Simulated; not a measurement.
Results at the PBE0-D4/def2-TZVP geometry: HOMO energy (PBE0/def2-TZVPP) -6.29 eV; HOMO–LUMO gap (B3LYP/def2-TZVPP) 6.15 eV; LUMO energy (ωB97M-V/def2-TZVPP) 2.06 eV.

Each molecule was computed in one conformer, which needn't be the lowest.

Which molecule gave them?
A. `FCO[SiH3]`
B. `C=N[BH][AlH][NH2]`
C. `O=C[SeH]`
D. `C=CN[SiH2]S`

D. The others give `O=C[SeH]`: -7.65, 6.04, 1.15; `FCO[SiH3]`: -8.83, 8.60, 1.89; `C=N[BH][AlH][NH2]`: -6.83, 5.27, 0.55.

B3LYP here is the variant with VWN-RPA as its local correlation; programs differ in this.

Wall-clock times of runs on species here: PBE0-D4/def2-TZVP vibrational analysis (4 runs), 69 s to 3.3 min each. They ran on 2 to 4 threads of Arm Neoverse N1 or Arm Neoverse V1 (where recorded). Some shared hosts; development build.
